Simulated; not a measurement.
The neptunium ion Np89+, 4 electrons, occupied as [He] 2s2.

All-electron calculation, scalar-relativistic Kohn-Sham, PBEsol, spin-polarised, spherical densities, finite nucleus; Fermi nuclear charge, rms radius 5.7436 fm. Program: a radial shooting solver on a logarithmic mesh with Libxc functionals.

Energy parts (hartree):
| part | energy |
|---|---|
| total | -12350.4846 |
| kinetic | 16452.3165 |
| electron-nucleus | -28983.6697 |
| Hartree | 272.0622 |
| exchange-correlation | -91.1936 |

Orbitals (lengths in bohr, moments of r in powers of bohr; r(max) is where P^2 peaks; r(90%) holds 90 % of the orbital's charge):
[
 {"orbital": "1s", "occ.": "2", "eigenvalue (hartree)": "-4832.963", "r(90%)": "0.0248", "<r^2>": "0.0002522", "r(max)": "0.007962", "<r>": "0.01340"},
 {"orbital": "2s", "occ.": "2", "eigenvalue (hartree)": "-1219.344", "r(90%)": "0.0848", "<r^2>": "0.003528", "r(max)": "0.04648", "<r>": "0.05451"}
]

The highest occupied level is 2s at -33180 eV. Summed over all electrons, <r^2> = 0.007560 bohr^2, which gives a Langevin (diamagnetic) susceptibility term of -0.00599 x 10^-6 cm^3/mol. For comparison, the ionisation energy in NIST's Atomic Spectra Database is 33300 eV (theoretical). In exact Kohn-Sham theory the highest level is minus the ionisation energy; the functional's error, spin-orbit coupling or QED terms that a run lacks, the filling of open shells and the uncertainty of a tabulated value can all part the two. The density falls to 0.001 e/bohr^3 at r = 0.22 bohr.

Beside tabulated values, note that scalar-relativistic runs lack spin-orbit coupling.

Cost: the run behind this needed 0.05 s on one thread (processor not recorded).
